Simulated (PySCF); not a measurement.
# Computed structure and properties of [ThCl2]2+

System: [ThCl2]2+ (singlet); start: template (C2v). Method: PySCF 2.14.0, RKS PBE0, Th Stuttgart RSC 1997 with ECP60, Cl def2-SVP; non-relativistic Hamiltonian with scalar-relativistic core potentials where named; density fitting; no spin-orbit coupling.

Input of the relaxation:

```python
mol = gto.M(atom='''
Th     0.00000     0.00000    -0.24865
Cl     2.39890    -0.00000     0.82495
Cl    -2.39890     0.00000     0.82495''',
    basis={'Th': 'Stuttgart RSC 1997', 'Cl': 'def2-SVP'},
    ecp={'Th': 'Stuttgart RSC 1997'},
    charge=2, spin=0)
mf = dft.RKS(mol, xc='PBE0')
mf.grids.atom_grid = (50, 194)  # f atoms: unpruned, at least (60, 302)
mf = mf.density_fit()  # fitting sets: Th AutoAux, Cl def2-universal-JKFIT
mf.conv_tol = 1e-08; mf.max_cycle = 55
mf.kernel(dm0)  # dm0: converged density of the start geometry
# quasi-Newton relaxation in Cartesian coordinates to a largest gradient under 0.00045 Eh/bohr, steps kept in the point group
```

Run from Python with OMP_NUM_THREADS=2; the lines above give its settings. Where DIIS fails, smearing, a level shift and second-order steps follow.
It took 41 s on 2 threads of Arm Neoverse V2 (shared host), from the converged density of the start.

Course of the relaxation:

```json
{"step": "0", "energy above end (eV)": "0.8825", "largest force component within the symmetry (eV/Å)": "2.815"}
{"step": "1", "energy above end (eV)": "0.2641", "largest force component within the symmetry (eV/Å)": "1.221"}
{"step": "2", "energy above end (eV)": "0.1548", "largest force component within the symmetry (eV/Å)": "0.871"}
{"step": "3", "energy above end (eV)": "0.1035", "largest force component within the symmetry (eV/Å)": "0.391"}
{"step": "4", "energy above end (eV)": "0.0570", "largest force component within the symmetry (eV/Å)": "0.980"}
{"step": "5", "energy above end (eV)": "0.0300", "largest force component within the symmetry (eV/Å)": "0.351"}
{"step": "6", "energy above end (eV)": "0.0103", "largest force component within the symmetry (eV/Å)": "0.121"}
{"step": "7", "energy above end (eV)": "0.0002", "largest force component within the symmetry (eV/Å)": "0.086"}
{"step": "8", "energy above end (eV)": "0.0000", "largest force component within the symmetry (eV/Å)": "0.006"}
{"step": "9", "energy above end (eV)": "0.0000", "largest force component within the symmetry (eV/Å)": "0.000"}
```

Relaxed geometry (C2v):

```xyz
3

Th    0.0000    0.0000   -0.5310
Cl    1.8803    0.0000    0.9661
Cl   -1.8803    0.0000    0.9661
```

| contact | Å |
| --- | --- |
| Th1–Cl2 (Cl) | 2.404 |
| Th1–Cl3 (Cl) | 2.404 |

On the finer grid (75, 302):

- HOMO: -19.88 eV
- LUMO: -13.76 eV
- Dipole about the centre of mass: 4.60 D
- Set of Mulliken populations of Th1 outside the core potential: s 4.15, p 12.07, d 11.41, f 0.61
- D3(BJ) dispersion energy (not in the energies): -0.106 eV

```
atom  Mulliken (e)  Löwdin (e)  spin (e)
 Th1          1.75        0.42      0.00
 Cl2          0.13        0.79      0.00
 Cl3          0.13        0.79      0.00
```

On the grid (50, 194), as all that follows. Harmonic modes: a minimum; lowest 82 cm⁻¹ (negative: unstable), highest 438 cm⁻¹, zero-point energy 0.059 eV.

Taking off one Cl (charge -1, singlet; the rest: singlet) in vacuum, both parts rigid, costs 21.66 eV; the small basis without counterpoise inflates it. Most of it is the attraction of opposite charges; other ways to part are cheaper, and one spin state was tried for the rest.

Rigid scan of Cl along the line from its metal:

(distance to Cl2 (Å), energy (eV)): (2.10, 1.404), (2.20, 0.543), (2.30, 0.119), (2.40, 0.000), (2.50, 0.092), (2.60, 0.326), (2.80, 1.044)

One start shape was tried, so this needn't be the lowest isomer.

No other spin state of this charge was computed.
